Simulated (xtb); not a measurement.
xtb input:

```bash
xtb mol.xyz --gfn 2 --sp --chrg 0 --uhf 2
```
mol.xyz:
```
2

K     -0.00000000    -0.00000000    -2.37561158
Au     0.00000000     0.00000000     0.57134962
```

Question: What final total energy does it print?

Answer: -3.93939 Eh (GFN2-xTB).
